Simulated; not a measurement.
Born–Oppenheimer molecular dynamics of CH$_{4}$F$_{2}$GeO$_{2}$ (10 atoms, charge 0, multiplicity 1). It starts at the highest image of a converged band. Of that band: Neighbouring images differ by up to 2.5 eV, so the band resolves the path poorly. A vibrational analysis at the climbing image gives one clearly imaginary mode, 1404i cm⁻¹: a first-order saddle point.

The calculation used RKS B3LYP-D4/def2-SVP.

```json
{
 "ensemble": "NVE (velocity Verlet)",
 "time step": "0.5 fs",
 "steps asked": "200",
 "starting velocities drawn for": "300 K",
 "seed": "11547"
}
```

First frame:

```xyz
10
Properties=species:S:1:pos:R:3
O -0.868 0.572 1.884
C -0.576 -0.092 0.724
F -0.678 -1.455 0.909
O 0.735 0.188 0.403
Ge 1.367 0.198 -1.528
F -0.131 -0.263 -2.331
H -1.799 0.418 2.098
H -1.274 0.148 -0.103
H 2.246 -1.080 -1.690
H 1.061 1.315 -0.364
```

Question: How far do the bonds stretch over the last three quarters of this one trajectory? (Pairs bonded in most of those frames.)

Answer: 
| bond | mean (Å) | spread (Å) | shortest | longest |
| --- | --- | --- | --- | --- |
| O1–C2 | 1.377 | 0.015 | 1.34 | 1.41 |
| O1–H7 | 0.969 | 0.019 | 0.94 | 1.00 |
| C2–F3 | 1.377 | 0.046 | 1.30 | 1.45 |
| C2–O4 | 1.388 | 0.027 | 1.34 | 1.45 |
| C2–H8 | 1.110 | 0.024 | 1.06 | 1.16 |
| O4–H10 | 1.015 | 0.088 | 0.87 | 1.13 |
| Ge5–F6 | 1.788 | 0.013 | 1.76 | 1.82 |
| Ge5–H9 | 1.648 | 0.080 | 1.51 | 1.77 |

Mean temperature of the second half: 1039 K. The conserved energy stayed within 0.79 meV per atom of its start (net change 0.78 meV per atom), so the integration is sound. The system heated up, since it started high on the potential surface and ran downhill. A run of 0.1 ps of so small a system gives no equilibrium averages. The orbitals stay closed-shell, which can raise the energy where a bond breaks towards radicals; this wasn't checked here.

Run time: 4.6 min on 2 threads of AMD EPYC 9R45 96-Core Processor (Zen 5), with other jobs on the host, peak memory 0.34 GiB.
